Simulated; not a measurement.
The numbers below are computed, except where a source is named.
The californium ion Cf2+, 96 electrons, occupied as [Rn] 5f10. Level of theory: Dirac Kohn-Sham, LDA (Slater exchange, Perdew-Wang correlation), spin-unpolarised, spherical densities, finite nucleus; open shells fill j = l - 1/2 first; Fermi nuclear charge, rms radius 5.84 fm (estimated from 0.836 A^(1/3) + 0.57 fm) (a radial shooting solver on a logarithmic mesh with Libxc functionals).

Unscreened Slater integrals over Kohn-Sham orbitals (hartree). Large and small components are both included.

| integral | value |
|---|---|
| F0(5f7/2,5f7/2) | 0.75873 |
| F2(5f7/2,5f7/2) | 0.36865 |
| F4(5f7/2,5f7/2) | 0.23831 |
| F6(5f7/2,5f7/2) | 0.17416 |
| F0(5f7/2,5f5/2) | 0.77187 |
| F2(5f7/2,5f5/2) | 0.37571 |
| F4(5f7/2,5f5/2) | 0.24314 |
| G2(5f7/2,5f5/2) | 0.37513 |
| G4(5f7/2,5f5/2) | 0.24284 |
| G6(5f7/2,5f5/2) | 0.17758 |
| F0(5f7/2,6p3/2) | 0.59202 |
| F2(5f7/2,6p3/2) | 0.25466 |
| G2(5f7/2,6p3/2) | 0.16732 |
| G4(5f7/2,6p3/2) | 0.12234 |
| F0(5f7/2,6p1/2) | 0.66599 |
| G4(5f7/2,6p1/2) | 0.16798 |
| F0(5f5/2,5f5/2) | 0.78560 |
| F2(5f5/2,5f5/2) | 0.38347 |
| F4(5f5/2,5f5/2) | 0.24853 |
| F0(5f5/2,6p3/2) | 0.59776 |
| F2(5f5/2,6p3/2) | 0.25244 |
| G2(5f5/2,6p3/2) | 0.15984 |
| G4(5f5/2,6p3/2) | 0.11780 |
| F0(5f5/2,6p1/2) | 0.67418 |
| G2(5f5/2,6p1/2) | 0.22883 |
| F0(6p3/2,6p3/2) | 0.52215 |
| F2(6p3/2,6p3/2) | 0.28455 |
| F0(6p3/2,6p1/2) | 0.56218 |
| G2(6p3/2,6p1/2) | 0.28163 |
| F0(6p1/2,6p1/2) | 0.61775 |

Time and hardware: the run behind this needed 0.26 s of wall time on one thread (processor not recorded).
